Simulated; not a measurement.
Kinetic energies: the exact non-interacting value of the Kohn-Sham orbitals and orbital-free approximations, in hartree. Species: Te4+ [Kr] 4d10 5s2; Rf2+ [Rn] 5f14 7s2; Zn [Ar] 3d10 4s2. Method: non-relativistic Kohn-Sham, PBE, spin-polarised, spherical densities, point nucleus; computed with a radial shooting solver on a logarithmic mesh with Libxc functionals. Every spin shell is full or empty, so the densities are truly spherical. Functionals are evaluated on that one density, not self-consistently.

functional         Te4+     Rf2+       Zn
exact           6608.06  34334.7  1777.93
Thomas-Fermi     6262.1    32883   1665.0
von Weizsacker   2713.5    11124   877.43
TF + vW          8975.6    44006   2542.4
TF + vW/9        6563.6    34119   1762.5
LC94             6612.6    34349   1776.1
APBEK            6616.0    34354   1777.7
revAPBEK         6627.5    34395   1782.0
Perdew 92        6564.2    34121   1762.7
Pearson          6548.0    34076   1755.0
LKT              7858.7    39289   2192.9
DePristo-Kress   6601.6    34268   1774.6

Timing: 3 timed runs behind this took 0.43 to 0.76 s of wall time each, on one thread (processor not recorded).
